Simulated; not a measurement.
System: C5H9 (charge 0, doublet). It need not be the lowest isomer of its formula. 
Coordinates optimised at B3LYP-D3(BJ)/def2-TZVP:
```xyz
14

C      1.8943     0.1547    -0.8744
C      1.1760     0.9192     0.0204
C      0.0191     0.5520     0.6897
C     -0.6955    -0.7507     0.5532
C     -1.9870    -0.6250    -0.2707
H      2.7879     0.5435    -1.3412
H      1.5975    -0.8497    -1.1431
H      1.5513     1.9182     0.2230
H     -0.4398     1.2872     1.3424
H     -0.9509    -1.1260     1.5500
H     -0.0470    -1.5008     0.0976
H     -2.6670     0.1031     0.1761
H     -1.7648    -0.2941    -1.2864
H     -2.5079    -1.5829    -0.3273
```
Charge 0, spin multiplicity 2.

Total electronic energies in hartree. Correlated levels leave the core frozen unless marked. UHF or UKS for open shells. No spin-orbit coupling. Non-relativistic. CBS(X,Y): correlation extrapolated as X^-3; Hartree-Fock from the larger set.

The UHF reference is spin-contaminated (<S^2> 0.20 over the pure value in the largest basis). 

```
level                                         program  energy (Eh)
-------------------------------------  --------------  -----------
HF/STO-3G                                     unnamed   -192.21572
HF/6-31G*                                     unnamed   -194.53864
PBE-D3(BJ)/def2-TZVPD                 unnamed + dftd3   -195.68972
PBE0-D3(BJ)/def2-TZVPD                unnamed + dftd3   -195.72174
PBE0-D4/def2-TZVPD                    unnamed + dftd4   -195.72093
B2GP-PLYP/def2-TZVPD                          unnamed   -195.71891
MP2/6-31G                                     unnamed   -194.87899
MP2/cc-pVTZ                                   unnamed   -195.41500
MP2/cc-pVQZ                                   unnamed   -195.47844
MP2/CBS(cc-pVTZ,cc-pVQZ)                      unnamed    -195.5157
SCS-MP2/cc-pVTZ                               unnamed   -195.41846
CCSD/6-31G*                                   unnamed   -195.21373
CCSD/cc-pVQZ                                  unnamed   -195.53163
CCSD(T) with core electrons/cc-pwCVTZ         unnamed   -195.76760
CCSD(T)/CBS(cc-pVTZ,cc-pVQZ)                  unnamed    -195.6039
```

Totals of different functionals don't rank their quality; only differences between species are comparable.
